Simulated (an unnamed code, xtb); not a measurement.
One start relaxed at several levels (xtb for GFN2-xTB, else the unnamed code in def2-TZVP; the unnamed code runs restricted): C2H7F2Si2 (charge +1), drawn as FC(F)[C@@H]([SiH2+])[SiH3].

```xyz
13

C      0.4206     0.1879     0.3098
Si    -0.0537     1.8260    -0.4693
Si    -1.1432    -0.7079     0.8363
C      1.2634    -0.6556    -0.6526
F      0.5419    -0.9857    -1.7881
F      1.6817    -1.8168    -0.0265
H      1.0184     0.4032     1.2204
H     -0.5981     2.8661     0.4158
H     -0.6379     1.7944    -1.8181
H     -0.7874    -1.9761     1.4897
H     -1.8936     0.1308     1.7827
H     -1.9786    -0.9819    -0.3425
H      2.1661    -0.0844    -0.9577
```
Charge +1, spin multiplicity 1.

Bonds are judged by distance (1.2 times the sum of covalent radii, 1.32 for bridging hydrogen, 1.5 where pieces are held stiffly; atoms across a flat four-ring of two O, N, S or halogen bridges, and doubly bridged s-block atoms, are not joined).

```tsv
level	first stationary point	lowering from it (kcal/mol)	final structure	point group	C–C bonds (Å)	C–F bonds (Å)	C–Si bonds (Å)	lowest mode (cm⁻¹)	rough cost (core-s, shared machine)
GFN2-xTB	minimum	0.0	same bonds	C1	1.526	1.347 to 1.362	1.857 to 2.033	33	-
B3LYP (VWN5)-D3(BJ)	minimum	0.0	?	C1	?	?	?	65	1000
```

Task: Estimate the withheld B3LYP (VWN5)-D3(BJ) entries.

Result: 
- B3LYP (VWN5)-D3(BJ), final structure: formed Si–Si, Si–H (bonds: 1 C–C, 2 C–F, 2 C–H, 2 C–Si, 6 H–Si, 1 Si–Si)
- B3LYP (VWN5)-D3(BJ), C–C bonds (Å): 1.520
- B3LYP (VWN5)-D3(BJ), C–F bonds (Å): 1.359 to 1.370
- B3LYP (VWN5)-D3(BJ), C–Si bonds (Å): 1.874 to 1.881

GFN2-xTB: Another start of this set ends 85.2 kcal/mol lower at this level (bonds 1 C–C, 4 C–H, 2 C–Si, 2 F–Si, 3 H–Si; C1).
B3LYP (VWN5)-D3(BJ): Another start of this set ends 106.3 kcal/mol lower at this level (F[Si@@H]1CC[SiH2][F+]1; C1).
